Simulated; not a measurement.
Oligo(thienothiophene), silylethynyl ends: binding per atom (eV) at several levels, gas phase, relaxed structures. Binding counts from free atoms in the multiplicity of their measured ground term, without zero-point energy. The structures are stationary points that may keep the symmetry of their start.

| species | state | geometry | PBE-D4/def2-SVP | r2SCAN-D4/def2-SVP | PBE0-D4/def2-SVP |
| --- | --- | --- | --- | --- | --- |
| C[Si](C)(C)C#Cc1cc2sc(-c3cc4sc(-c5cc6sc(C#C[Si](C)(C)C)cc6s5)cc4s3)cc2s1 | singlet | PBE-D4/def2-SVP | 5.08 | 4.92 | 4.97 |
| C[Si](C)(C)C#Cc1cc2sc(-c3cc4sc(-c5cc6sc(-c7cc8sc(C#C[Si](C)(C)C)cc8s7)cc6s5)cc4s3)cc2s1 | singlet | PBE-D4/def2-SVP | 5.18 | 5.00 | 5.06 |
| C46H30S12Si2 | singlet | r2SCAN-D4/def2-SVP | 5.31 | 5.12 | 5.18 |

Timing: 30 timed runs behind this took 6.5 to 43 s of wall time each (median 14 s), on one NVIDIA H100 GPU, with 2 to 11 threads of AMD EPYC 7R13. Shared hosts and GPUs; development build.
